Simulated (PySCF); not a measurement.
In(H)2(Me)(AsH3) (CH8AsIn), SMILES [AsH3].[CH3][InH2] (of its parts, which are bonded in the computed structure), neutral, multiplicity 1.

Coordinates come from a B3LYP-D3(BJ)/def2-SVP optimisation. The structure was generated by enumeration; whether it is a known compound was not checked. The def2 effective core potentials stand for the cores of In; spin–orbit coupling is left out.

Two levels are set side by side: TDA-PBE/def2-SVPD (PySCF) and TDA-ωB97X/def2-SVPD (PySCF). Vertical, same geometry. The lowest singlet is HOMO→LUMO 99 % with PBE and HOMO→LUMO 84 % with the other functional; states are paired by order. Differences are taken from unrounded values.

```csv
quantity,TDA-ωB97X
lowest singlet excitation (eV),5.88
lowest triplet excitation (TDA) (eV),5.62
first bright state (f over 0.05) (eV),6.93
its oscillator strength,0.16
```

### Question
What does TDA-PBE give, and how far is it from TDA-ωB97X? (An estimate is asked for; the answer gives what the named calculation found.)

### Answer

```tsv
quantity	TDA-PBE	TDA-PBE minus TDA-ωB97X
lowest singlet excitation (eV)	4.72	-1.16
lowest triplet excitation (TDA) (eV)	4.53	-1.08
first bright state (f over 0.05) (eV)	6.49	-0.44
its oscillator strength	0.58	0.42
```

Functionals without exact exchange tend to place singlet excitations lower, as here. Differences between two approximate levels are no errors against the true value.

Rough cost on one machine, each run with all the roots and properties that it gave: TDA-ωB97X against TDA-PBE about 4 times.
